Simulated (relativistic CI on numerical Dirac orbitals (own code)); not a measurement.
## What each ingredient does to the levels of No⁵⁰⁺

Base calculation: Dirac-Coulomb-Breit CI, separate exchange-only KLI orbitals for each configuration, model QED (radiative potential, 1s self-energy scaled to tabulated hydrogen-like ionisation energies), unscaled Slater integrals.

Configuration list (outside the closed core [Ar] 3d10 4p6 4d10): 4s2 4f6, 4s2 4f5 5s, 4s2 4f5 5p, 4s 4f7, 4s2 4f5 6s. Levels of other configurations are missing.

Variants: (1) Breit term removed; (2) only the first 3 configurations. Shifts of the energy above 4s2 4f6 3P_0, in cm⁻¹, for the lowest level and the first level of each name with at least 55 % of one term (blank where a level changes its place among those of its configuration and J or its character, or is not in the variant):

```csv
Level,Base,Δ(1),Δ(2)
4s2 4f6 3P_0,0,0,0
4s2 4f6 7F_0,348813,+12370,0
4s2 4f6 5D_0,524194,+16827,0
4s2 4f6 3O_11,628048,+39608,0
```

At this charge energies of transitions that change n are usually good to better than 1 %, and those within a shell (Δn = 0) to a few per cent.

Ionisation energy from the two ground configurations alone: base 2759.67 eV; Breit term removed 2761.22 eV. The NIST ASD value (theoretical) is 2680 eV. The gap of more than 2 % comes from missing correlation, or from a tabulated value that is itself an estimate.

LS names give the leading component of a level, which can be under half, so a name can repeat, a term be missing and a line seem to break the LS rules.

Run times: 3 timed runs behind this took 1.8 to 3 s of wall time each, on one thread (processor not recorded).
